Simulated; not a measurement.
Harmonic frequencies (cm⁻¹) at PBE0-D4/def2-TZVP from the program: 70, 119, 168, 188, 235, 333, 462, 489, 574, 606, 738, 844, 1076, 1120, 1214, 1376, 1456, 1664, 1939, 2139, 3074, 3138, 3509, 3603.

Each molecule was computed in one conformer, which needn't be the lowest.

(1) Which molecule is it?
A. `N=CN=C(F)S`
B. `N[CH2][SbH][TeH]`
C. `BC#CBO`
D. `C[AsH]C[SiH3]`

Results:

(1) B.

Wall times of runs on species here: PBE0-D4/def2-TZVP vibrational analysis (4 runs), 2.1 to 3.7 min each. They ran on 2 to 4 threads of various AMD EPYC and Arm Neoverse processors. Shared hosts; development build.
